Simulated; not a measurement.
Initial-state core-level shifts of neutral roentgenium when its valence configuration changes from [Rn] 5f14 6d10 7s1. Method: Dirac Kohn-Sham, PBE, spin-unpolarised, spherical densities, point nucleus; open shells are shared between the two j in proportion to 2j + 1; computed with a radial shooting solver on a logarithmic mesh with Libxc functionals. Shifts are changes of the shell-averaged eigenvalues in eV (positive: less bound).

| valence | 1s | 2p | 3p | 4f |
|---|---|---|---|---|
| 5f14 6d9.5 7s1 7p0.5 | -2.035 | -2.065 | -2.062 | -2.059 |
| 5f13 6d10 7s1 7p1 | -12.000 | -12.601 | -13.444 | -13.189 |
| 5f13.5 6d10 7s1.5 | -4.643 | -4.976 | -5.389 | -5.263 |
| 5f13 6d10 7s2 | -9.428 | -10.105 | -10.941 | -10.678 |
| 5f14 6d9 7s1 7p1 | -3.991 | -4.059 | -4.051 | -4.044 |
| 5f12 6d10 7s1 7p2 | -24.306 | -25.563 | -27.287 | -26.727 |
| 5f14 6d9 7s2 | -1.503 | -1.643 | -1.630 | -1.615 |
| 5f14 6d8 7s1 7p2 | -7.846 | -8.005 | -7.984 | -7.963 |
| 5f14 6d10 7s0.5 7p0.5 | -1.288 | -1.248 | -1.251 | -1.255 |

Timing: 10 timed runs behind this took 0.31 to 0.34 s of wall time each (median 0.33 s), on one thread (processor not recorded).
